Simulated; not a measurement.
Reactions of CH₅BrOSi, SMILES `C[SiH](O)Br`.

Gas-phase electronic energies from the program, PBE0-D4/def2-TZVP geometries. CCSD(T)/CBS adds triple-zeta CCSD(T) − MP2 to the extrapolated MP2 energy (def2 sets, frozen cores). This one scheme is used for every species. DFT in def2-TZVPP. For Br outer-core shells are correlated without core-valence functions, which leaves a few kJ/mol of doubt a bond. Scalar relativity is left out up to krypton. One conformer a species, not always the lowest.

```json
{"reaction": "`C[SiH](O)Br` + H₂S → `C[SiH](O)S` + HBr", "B2PLYP (kcal/mol)": "8.9", "ωB97X-V (kcal/mol)": "8.8", "PBE-D4 (kcal/mol)": "7.6", "ωB97M-V (kcal/mol)": "9.0"}
{"reaction": "`C[SiH](O)Br` + `N[SiH](O)F` → `C[Si@H](O)N[Si@@H](O)F` + HBr", "B2PLYP (kcal/mol)": "7.1", "ωB97X-V (kcal/mol)": "6.4", "PBE-D4 (kcal/mol)": "7.5", "ωB97M-V (kcal/mol)": "6.3"}
{"reaction": "`C[SiH](O)Br` + NH₃ → `C[SiH](N)Br` + H₂O", "B2PLYP (kcal/mol)": "10.2", "ωB97X-V (kcal/mol)": "9.7", "PBE-D4 (kcal/mol)": "8.8", "ωB97M-V (kcal/mol)": "9.6"}
{"reaction": "`C[SiH](O)Br` + NH₃ → `C[SiH](N)O` + HBr", "B2PLYP (kcal/mol)": "10.3", "ωB97X-V (kcal/mol)": "10.6", "PBE-D4 (kcal/mol)": "11.7", "ωB97M-V (kcal/mol)": "10.6"}
{"reaction": "`C[SiH](O)Br` + H₂ → `C[SiH2]Br` + H₂O", "B2PLYP (kcal/mol)": "20.0", "ωB97X-V (kcal/mol)": "19.9", "PBE-D4 (kcal/mol)": "19.1", "ωB97M-V (kcal/mol)": "20.5"}
{"reaction": "`C[SiH](O)Br` + `C[SiH2]BO` → `C[SiH](O)BO` + `C[SiH2]Br`", "B2PLYP (kcal/mol)": "4.3", "ωB97X-V (kcal/mol)": "4.3", "PBE-D4 (kcal/mol)": "4.8", "ωB97M-V (kcal/mol)": "4.6"}
{"reaction": "`C[SiH](O)Br` → `CBr` + `O[SiH]`", "B2PLYP (kcal/mol)": "82.9", "ωB97X-V (kcal/mol)": "87.0", "PBE-D4 (kcal/mol)": "83.3", "ωB97M-V (kcal/mol)": "84.6"}
{"reaction": "`C[SiH](O)Br` + `BO` → `C[SiH](O)BO` + HBr", "B2PLYP (kcal/mol)": "34.8", "ωB97X-V (kcal/mol)": "33.8", "PBE-D4 (kcal/mol)": "31.6", "ωB97M-V (kcal/mol)": "35.2"}
{"reaction": "`C[SiH](O)Br` → CH₃OH + `[SiH]Br`", "B2PLYP (kcal/mol)": "93.7", "ωB97X-V (kcal/mol)": "97.4", "PBE-D4 (kcal/mol)": "91.7", "ωB97M-V (kcal/mol)": "94.8"}
{"reaction": "`C[SiH](O)Br` → `O[SiH2]CBr`", "B2PLYP (kcal/mol)": "41.1", "ωB97X-V (kcal/mol)": "41.3", "PBE-D4 (kcal/mol)": "40.9", "ωB97M-V (kcal/mol)": "42.1"}
```

Q: Give the CCSD(T)/CBS values in the same order. (An estimate is asked.)

A: the program gave: 9.2, 6.8, 9.1, 11.1, 19.7, 4.4, 86.1, 34.8, 96.4, 41.5 kcal/mol.

Largest T1 diagnostic: 0.016, for `O[SiH]`.

Wall times of runs on species here (2 to 15 atoms): PBE0-D4/def2-TZVPP single point (20 runs), 0.05 to 3.8 s each on 2 to 4 threads, plus one NVIDIA H100 GPU for one of the runs; wB97X-V/def2-TZVPP single point (20 runs), 0.15 to 11 s each on 2 to 4 threads, plus one NVIDIA H100 GPU for one of the runs; CCSD(T)/def2-TZVPP single point (20 runs), 0.1 s to 7.1 min each on 2 to 4 threads, plus one NVIDIA H100 GPU for 2 of the runs; PBE0-D4/def2-TZVP vibrational analysis (19 runs), 0.15 s to 2.9 min each on 2 to 4 threads. They ran on various AMD EPYC, Arm Neoverse and Intel Xeon processors (where recorded). Some hosts and some GPUs were shared, so the times are rough. The program was a development build.
